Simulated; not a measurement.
Two members of one family (Series InH2X), computed with an electronic-structure code in the gas phase; def2 core potentials for In, no spin–orbit coupling. The two geometries come from different levels. Binding counts from free atoms in the multiplicity of their measured ground term, without zero-point energy. The structures are stationary points that may keep the symmetry of their start.

First: InH2(CF3) (singlet, charge 0, PBE0-D4/def2-SVP geometry).

```xyz
7

In    1.050    0.711    0.083
H     1.911    0.639    1.574
H     1.493    1.608   -1.321
C    -0.804   -0.517   -0.057
F    -1.446   -0.640    1.117
F    -0.505   -1.768   -0.463
F    -1.698   -0.033   -0.934
```

```json
{"level": "PBE-D4/def2-SVP", "HOMO (eV)": "-6.53", "LUMO (eV)": "-2.89", "gap (eV)": "3.64", "binding per atom (eV)": "3.36"}
{"level": "PBE-D4/def2-TZVPD", "HOMO (eV)": "-6.79", "LUMO (eV)": "-3.03", "gap (eV)": "3.77", "binding per atom (eV)": "3.28"}
{"level": "revPBE-D4/def2-TZVP", "HOMO (eV)": "-6.64", "LUMO (eV)": "-2.86", "gap (eV)": "3.79", "binding per atom (eV)": "3.15"}
{"level": "B3LYP-D4/def2-TZVP", "HOMO (eV)": "-7.92", "LUMO (eV)": "-2.59", "gap (eV)": "5.33", "binding per atom (eV)": "3.12"}
{"level": "PBE0-D4/def2-TZVP", "HOMO (eV)": "-8.09", "LUMO (eV)": "-2.27", "gap (eV)": "5.82", "binding per atom (eV)": "3.16"}
```

Second: InH2(OMe) (singlet, charge 0, B3LYP-D4/def2-TZVP geometry).

| atom | x (Å) | y (Å) | z (Å) |
| --- | --- | --- | --- |
| In1 | 0.713 | -0.566 | -1.472 |
| H2 | 1.781 | 0.779 | -1.417 |
| H3 | 0.440 | -1.897 | -2.506 |
| O4 | -0.554 | -0.592 | 0.078 |
| C5 | -0.581 | 0.370 | 1.106 |
| H6 | -0.406 | -0.109 | 2.077 |
| H7 | -1.565 | 0.852 | 1.146 |
| H8 | 0.172 | 1.163 | 0.988 |

Task: Estimate how these quantities change from the first to the second (second minus first).

Result: 
```csv
level,Δ HOMO (eV),Δ LUMO (eV),Δ gap (eV),Δ binding per atom (eV)
PBE-D4/def2-SVP,0.82,0.77,-0.05,-0.17
PBE-D4/def2-TZVPD,0.88,0.77,-0.11,-0.09
revPBE-D4/def2-TZVP,0.85,0.74,-0.11,-0.04
B3LYP-D4/def2-TZVP,0.86,0.78,-0.09,0.02
PBE0-D4/def2-TZVP,0.84,0.74,-0.09,-0.03
```

Wall time of the runs: PBE-D4/def2-SVP single point (2 runs, 7 to 8 atoms), 0.55 to 0.6 s each; revPBE-D4/def2-TZVP single point (2 runs, 7 to 8 atoms), 0.95 to 1.1 s each; B3LYP-D4/def2-TZVP single point (2 runs, 7 to 8 atoms), 1.3 to 1.6 s each; PBE-D4/def2-TZVPD single point (4 runs, 7 to 8 atoms), 1.5 to 3.1 s each; PBE0-D4/def2-TZVP single point (6 runs, 7 to 8 atoms), 1.2 to 7.5 s each; PBE0-D4/def2-SVP relaxation (7 atoms), 6.5 s; B3LYP-D4/def2-TZVP relaxation (8 atoms), 7.5 s. They ran on 4 threads of Arm Neoverse V1 or Arm Neoverse V2. This isn't a like-for-like benchmark. The hosts were shared, so the times are rough. The program was a development build.
